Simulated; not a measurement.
Starting geometry of a relaxation: H8OSi3, drawn as O[SiH]([SiH3])[SiH3].

```xyz
12

O     -0.0024     2.0885     0.4425
Si    -1.7373    -0.5322    -0.3455
Si     1.7633    -0.6171     0.6297
Si     0.1885     0.5968    -0.3840
H     -0.6439     2.6007    -0.1115
H     -2.1217    -0.7880     1.0504
H     -2.7823     0.2618    -1.0082
H     -1.5651    -1.8111    -1.0501
H      1.3598    -0.8710     2.0206
H      3.0363     0.1184     0.6107
H      1.9204    -1.8967    -0.0772
H      0.5845     0.8498    -1.7774
```
Charge 0, spin multiplicity 1.

Q: Where does a relaxation with PBE0/def2-TZVP, restricted as run take it?

A: After 14 energy evaluations the energy has fallen by 6.84 kcal/mol and the intended bonds are there. The end point (C1): minimum.

Final geometry:
```xyz
12

O      0.0681     2.0846     0.3500
Si    -1.8600    -0.5567    -0.3874
Si     1.8684    -0.5861     0.6893
Si     0.1811     0.6113    -0.4076
H     -0.5812     2.7042     0.0135
H     -2.2672    -0.9150     0.9984
H     -2.9430     0.2740    -0.9878
H     -1.7324    -1.8074    -1.1854
H      1.5053    -0.8258     2.1115
H      3.1660     0.1394     0.6370
H      2.0280    -1.9027     0.0120
H      0.5670     0.7800    -1.8436
```

Another start of this set ends 21.6 kcal/mol lower at this level ([SiH3]O[SiH2][SiH3]; C1). Bonds are judged by distance (1.2 times the sum of covalent radii, 1.32 for bridging hydrogen, 1.5 where pieces are held stiffly; atoms across a flat four-ring of two O, N, S or halogen bridges, and doubly bridged s-block atoms, are not joined).
